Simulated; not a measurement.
Gas-phase electronic energies from the program, PBE0-D4/def2-TZVP geometries. CBS: MP2 limit from def2 TZ/QZ plus the TZ coupled-cluster correction, frozen cores. DFT in def2-TZVPP. B3LYP here is the variant with VWN-RPA as its local correlation; programs differ in this. def2 core potentials past Kr. For Sn outer-core shells are correlated without core-valence functions, which leaves a few kJ/mol of doubt a bond. Each species was taken in one conformer, which may not be the lowest.

Consider the redistribution: `[CH3][SnH]([OH])[F]` + `F[SiH2][SnH3]` → `[OH][SnH2][F]` + `[CH3][SnH2][SiH2]F`.

| level | ΔE (kJ/mol) |
| --- | --- |
| B3LYP | 14.7 |
| HF/def2-TZVPP | 14.6 |

**Question.** What does CCSD(T)/CBS give? (Estimate.)

**Answer.** The calculation gave: +14.1 kJ/mol. The listed levels differ from it by 0.6, 0.5 kJ/mol.

Largest T1 diagnostic among the species: 0.014.

CCSD(T)/CBS has its own doubt, a few kJ/mol and more with outer-core shells, so smaller differences from it don't rank the levels.

Wall times of runs on species here: PBE0-D4/def2-TZVP vibrational analysis (3 runs), 45 s to 1.8 min each. They ran on 2 to 4 threads of AMD EPYC 7R13 or Arm Neoverse V1 (where recorded). Some shared hosts; development build.
